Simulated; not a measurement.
The numbers below are computed, except where a source is named.
Initial-state core-level shifts of the curium ion Cm3+ when its valence configuration changes from [Rn] 5f7. Level of theory: scalar-relativistic Kohn-Sham, PBE, spin-polarised, spherical densities, finite nucleus; open shells are filled with parallel spins first (spin-orbit coupling, left out, can overturn this in heavy ions); Fermi nuclear charge, rms radius 5.8153 fm (a radial shooting solver on a logarithmic mesh with Libxc functionals). Shifts are changes of the shell-averaged eigenvalues in eV (positive: less bound); the change of the density at the nucleus, which sets a Mossbauer isomer shift, is in e/bohr^3, on a base of 9.65e+06.

valence,1s,2s,3p,5d,density at nucleus
5f6.5 6d0.5,-2.731,-2.862,-3.056,-2.735,+66.5
5f6 7p1,-8.981,-9.324,-9.671,-8.970,+156.6
5f5 7p2,-18.421,-19.158,-19.905,-18.256,+337.3
5f6.5 7p0.5,-4.426,-4.591,-4.758,-4.437,+74.5
5f5 7s2,-15.684,-16.433,-17.177,-15.571,+1230.0
5f6 7s1,-7.543,-7.898,-8.250,-7.552,+575.1
5f5 6d1 7p1,-14.867,-15.517,-16.319,-14.730,+306.1
5f5 6d2,-11.302,-11.872,-12.721,-11.179,+282.7
5f5.5 7s1.5,-11.554,-12.099,-12.640,-11.519,+888.5

Time and hardware: 10 timed runs behind this took 0.26 to 0.33 s of wall time each (median 0.29 s), on one thread (processor not recorded).
